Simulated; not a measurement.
Reactions of `CCB(O)S`.

Calculated with an electronic-structure code (gas phase, PBE0-D4/def2-TZVP geometries, no zero-point term in ΔE). CCSD(T)/CBS is the MP2 limit (def2-TZVPP, def2-QZVPP) plus CCSD(T) − MP2 in def2-TZVPP, frozen cores. This one scheme is used for every species. Functionals use def2-TZVPP. One conformer a species, not always the lowest.

```tsv
reaction	CCSD(T)/CBS(def2) (kcal/mol)
`CCB(O)S` + `CCCCCCCC#N` → `CCCCCCCCCC#N` + `OBS`	13.8
`CCB(O)S` + H₂O → `CCB(O)O` + H₂S	-14.3
`CCB(O)S` → `COBCS`	?
`CCB(O)S` + `O[SiH3]` → `CCB(O)O[SiH3]` + H₂S	?
`CCB(O)S` + HCl → `OB(S)Cl` + `CC`	-19.7
`CCB(O)S` + H₂ → `CB(O)S` + CH₄	-18.2
`CCB(O)S` + NH₃ → `CCB(N)S` + H₂O	?
`CCB(O)S` + `FCS` → `CSCF` + `CB(O)S`	-1.9
`CCB(O)S` + H₂ → `OBS` + `CC`	-4.5
`CCB(O)S` + NH₃ → `CCB(N)O` + H₂S	-6.9
```

Problem. Fill in the missing values. (Estimate.)

Solution. Computed: `CCB(O)S` → `COBCS`: +39.7 kcal/mol; `CCB(O)S` + `O[SiH3]` → `CCB(O)O[SiH3]` + H₂S: -15.8 kcal/mol; `CCB(O)S` + NH₃ → `CCB(N)S` + H₂O: +2.1 kcal/mol.

Largest T1 diagnostic: 0.013, for `OBS`.

Wall times of runs on species here: CCSD(T)/def2-TZVPP single point (21 runs), 0.1 s to 11 min each. They ran on 2 to 5 threads of various AMD EPYC, Arm Neoverse and Intel Xeon processors (where recorded), plus one NVIDIA H100 GPU for 3 of the runs. Some shared hosts and GPUs; development build.
